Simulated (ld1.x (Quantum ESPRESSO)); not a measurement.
# PBE ultrasoft dataset for gallium, scalar-relativistic all-electron reference.

ld1.x (Quantum ESPRESSO) 7.5 input, shortened:

```
&input
   title='Ga', zed=31., rel=1, dft='PBE', iswitch=3,
   config='[Ar] 3d10 4s1.5 4p1.5'
 /
 &inputp
   pseudotype=3, tm=.true., lloc=-2, rcloc=1.10,
   nlcc=.false.,
   which_augfun='PSQ', rmatch_augfun_nc=.true.
 /
6
4S  1  0   1.50   0.00  1.25  1.40  0.0
4S  1  0   0.00  -0.15  1.25  1.40  0.0
4P  2  1   1.50   0.00  1.60  1.90  0.0
4P  2  1   0.00   1.85  1.60  1.90  0.0
3D  3  2  10.00   0.00  0.55  0.65  0.0
3D  3  2   0.00  -0.95  0.55  0.65  0.0
 &test
   configts(1)='3d10 4s1.5 4p1.5'
 /
```

All-electron outer shells of the reference configuration (PBE, scalar-relativistic, ld1.x):

| shell | level (eV) | outermost node (bohr) | outermost maximum (bohr) |
| --- | --- | --- | --- |
| 3s | -149.12 | 0.27 | 0.56 |
| 3p | -99.85 | 0.24 | 0.56 |
| 3d | -20.12 | – | 0.53 |
| 4s | -9.52 | 0.81 | 1.87 |
| 4p | -2.98 | 0.87 | 2.50 |

(1) Is a potential produced?

## Answers

(1) No. ld1.x (Quantum ESPRESSO) 7.5 stopped with "run_pseudo: Errors in PS-KS equation": the pseudo-atom solver did not find the valence states with the expected number of nodes, which is the usual sign of a ghost state. Before that it printed "Warning: n=1, l=0 expected 0 nodes, found 1".

Timing: the run behind this lasted 0.57 s of wall time on one thread (processor not recorded).
